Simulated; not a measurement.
Values are calculated unless marked as measured or tabulated.
Exchange energies: the exact (Fock) value of the Kohn-Sham orbitals and density-functional approximations, in hartree. Species: Cu [Ar] 3d10 4s1; P4+ [Ne] 3s1; Am [Rn] 5f7 7s2; Ar3+ [Ne] 3s2 3p3; Sr31+ [He] 2s2 2p3. Level of theory: non-relativistic Kohn-Sham, PBE, spin-polarised, spherical densities, point nucleus (a radial shooting solver on a logarithmic mesh with Libxc functionals). Every spin shell is full or empty, so the densities are truly spherical. Functionals are evaluated on that one density, not self-consistently.

functional        Cu       P4+        Am      Ar3+     Sr31+
exact       -65.5486  -21.2992  -454.764  -29.0198  -46.4641
LDA          -61.865   -19.514   -438.79   -26.758   -42.031
B88          -65.911   -21.293   -455.05   -29.013   -46.324
revPBE       -65.737   -21.273   -453.61   -28.974   -46.322
PW86         -65.993   -21.405   -452.77   -29.147   -46.509
WC           -65.155   -20.932   -452.17   -28.565   -45.404
AM05         -62.223   -19.759   -439.55   -27.038   -42.770
r2SCAN       -65.771   -21.307   -453.77   -29.017   -46.362
MS2          -65.604   -21.326   -451.73   -29.036   -46.433
Tao-Mo       -65.476   -21.276   -451.03   -28.962   -46.339
MVS          -65.758   -21.250   -454.95   -28.950   -46.246

Run times: 5 timed runs behind this took 0.09 to 0.33 s of wall time each (median 0.12 s), on one thread (processor not recorded).
